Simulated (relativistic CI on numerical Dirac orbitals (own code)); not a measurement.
Method of calculation: Dirac-Coulomb-Breit CI, separate exchange-only KLI orbitals for each configuration, model QED (radiative potential, 1s self-energy scaled to tabulated hydrogen-like ionisation energies), unscaled Slater integrals (own radial code, finite nucleus).

The strongest absorption lines from the ground level of an ion, among the configurations computed and to levels below about 813 eV (vacuum wavelength in Å, gf): 23.118 (4.5), 23.165 (0.23), 23.298 (1.2), 23.410 (3), 24.835 (0.88), 26.799 (0.27), 26.856 (0.38), 27.203 (0.34).

Task: Which ion is it?
A. Mt⁷²⁺
B. Mt⁶⁸⁺
C. Lr⁶⁴⁺
D. Mt⁷⁰⁺

Result: D. Mt⁷⁰⁺ has 39 electrons and the ground level 4s2.4p6.4d3 2D_3/2; the strongest line goes to 4s2.4p6.4d2.4f 2F°_5/2. The pattern of lines fixes the number of electrons, and along that sequence the line energies rise steadily with the charge (about as its square where n changes within one kind of shell, about linearly where n is kept but much faster in heavy ions where fine structure, which grows about as Z⁴, sets the gap, and irregularly where shells cross), which fixes Z. Configurations outside the model, such as inner-shell arrays, can give stronger lines. At this charge energies of transitions that change n are usually good to better than 1 %, and those within a shell (Δn = 0) to a few per cent.

LS names give the leading component of a level, which can be under half, so a name can repeat, a term be missing and a line seem to break the LS rules.

Cost: the calculation behind this took 2.8 s of wall time on one thread of Intel Xeon Platinum 8488C (Sapphire Rapids). The host was shared, so the time is rough.
